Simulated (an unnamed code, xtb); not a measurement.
PBE against CCSD(T) for SiHF, multiplicity 1. Each level is taken at its own relaxed geometries (xtb for GFN-FF, GFN2-xTB; the unnamed code for the rest; where no basis is named, def2-TZVP; correlated levels with the program's default frozen cores; DFT functionals carry a dispersion term only where D3 is named; B3LYP without a tag has the VWN-RPA local term).

The structure compared is the lowest at CCSD(T) among those that both levels reach and that pass the checks made (modes over 15 cm⁻¹, clear bonding, no singlet with degenerate open orbitals and, where defined, T1 under 0.022 for singlets or 0.03 for open shells and <S²> within 0.1 of the pure value). Its geometry at PBE:

```xyz
3

Si     0.6435     0.0000     0.0479
H     -0.4416     0.0000     1.1632
F     -0.3983     0.0000    -1.2111
```
Charge 0, spin multiplicity 1.

```csv
quantity,GFN-FF,GFN2-xTB,B3LYP/6-31G*,PBE,CCSD(T)
mean F–Si bond (Å),1.585,1.641,1.624,1.634,___
mean Si–H bond (Å),1.431,1.479,1.547,1.556,___
highest mode (cm⁻¹),-,2126,1968,1889,___
harmonic zero-point energy (kcal/mol),-,5.21,5.30,5.04,___
```

Estimate the withheld CCSD(T) values from the levels shown.


- mean F–Si bond (Å), CCSD(T): 1.613
- mean Si–H bond (Å), CCSD(T): 1.529
- highest mode (cm⁻¹), CCSD(T): 2022
- harmonic zero-point energy (kcal/mol), CCSD(T): 5.38

PBE − CCSD(T): mean F–Si bond (Å) +0.021; mean Si–H bond (Å) +0.027; highest mode (cm⁻¹) -133; harmonic zero-point energy (kcal/mol) -0.35.

A dash: that level gave no like point that passes the checks, or, for GFN-FF, its modes and saddle points are not compared.

The ab initio and DFT runs are restricted. Only some starts were tried; other isomers or loose complexes may lie lower. Modes are matched by rank, not by symmetry. 

CCSD(T) is a level with limits of its own, so these are differences from it and not errors. Differences are taken before rounding.
GFN2-xTB: The run left the line of its start without a push: numerical noise or an electronic solution of lower symmetry bent it.
CCSD(T): The log notes that the restricted HF determinant, a minimum among restricted ones, is lowered by spin polarisation, as is common in HF with low-lying triplets, stretched bonds or diradicals.
GFN-FF builds its bonding topology from the geometry at which each relaxation starts.
Bonds are judged by distance (1.2 times the sum of covalent radii, 1.32 for bridging hydrogen, 1.5 where pieces are held stiffly; atoms across a flat four-ring of two O, N, S or halogen bridges, and doubly bridged s-block atoms, are not joined).
